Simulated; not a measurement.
Cost and result for the atomization energy of `O=[C]1C[CH2][AlH]1` (10 atoms, 10 bonds).

```xyz
10

O    -0.4897   -2.5044    0.1246
C    -0.0805   -1.3853    0.0324
C    -0.9092   -0.0896    0.2609
C     0.0447    1.0820   -0.0478
Al    1.5221   -0.1807   -0.3925
H    -1.7966   -0.1253   -0.3795
H    -1.2600   -0.0999    1.2988
H    -0.2709    1.6755   -0.9088
H     0.1696    1.7753    0.7857
H     3.0706   -0.1476   -0.7739
```

Charge 0, multiplicity 1. The geometry is a stationary point of PBE0-D4/def2-TZVP. Program: an electronic-structure code. All runs use 2 threads of an Intel Xeon Platinum 8259CL on a shared host. Times are those of one run each, without the atoms' runs, and a repeat can differ threefold. Electronic energies, without spin–orbit coupling; frozen cores. CCSD(T)/CBS adds CCSD(T) − MP2 in def2-TZVPP to the MP2 limit, and its time is that of the two runs behind it. T1 = 0.015. B3LYP takes the VWN-RPA correlation (the form of Gaussian; ORCA's B3LYP/G).

CCSD(T)/CBS is a level of theory with its own doubt, some kJ/mol a heavy atom from the limit and from the frozen cores, so smaller differences don't rank the functionals.

| level | functions | wall time | atomization (kcal/mol) | difference from CCSD(T)/CBS | per bond |
| --- | --- | --- | --- | --- | --- |
| LDA (SPW92)/def2-TZVPP | 236 | 2.2 s | 1075.4 | 148.0 | 14.8 |
| PBE-D4/def2-TZVPP (with forces) | 236 | 4.2 s | 957.9 | 30.5 | 3.1 |
| PBE0-D4/def2-TZVPP | 236 | 4.9 s | 935.7 | 8.3 | 0.8 |
| r2SCANh-D4/def2-TZVPP | 236 | 7 s | 927.3 | -0.1 | 0.0 |
| r2SCAN-D4/def2-TZVPP (with forces) | 236 | 8 s | 934.9 | 7.5 | 0.7 |
| B3LYP-D4/def2-TZVPP (with forces) | 236 | 9 s | 927.6 | 0.2 | 0.0 |
| B2PLYP/def2-TZVPP | 236 | 9 s | 919.2 | -8.2 | -0.8 |
| CCSD(T)/def2-SVP | 99 | 9.5 s | 885.0 | -42.4 | -4.2 |
| ωB97X-V/def2-TZVPP | 236 | 14 s | 931.8 | 4.4 | 0.4 |
| ωB97M-V/def2-TZVPP (with forces) | 236 | 16 s | 932.7 | 5.3 | 0.5 |
| MP2/def2-QZVPP | 448 | 38 s | 939.3 | 11.9 | 1.2 |
| CCSD(T)/def2-TZVPP | 236 | 5.8 min | 903.4 | -24.0 | -2.4 |
| CCSD(T)/CBS(def2) | – | 6.4 min | 927.4 | 0.0 | 0.0 |

From r2SCAN to r2SCAN0 (25 % exact exchange), in def2-TZVPP and without D4, the atomization energy moves by −18.7 kcal/mol: exact exchange takes away binding that semilocal exchange gives to molecules. At CCSD(T), def2-SVP lies −42.4 kcal/mol from the extrapolated value and def2-TZVPP −24.1 kcal/mol: correlation converges slowly with the basis, and small sets miss more of it in the bonded molecule than in its fragments. The D4 term adds +7.5 kcal/mol with B3LYP and +3.9 kcal/mol with PBE0; it sums over pairs of atoms, weighted by their polarisabilities, and B3LYP, whose exchange is more repulsive, gets the larger term.
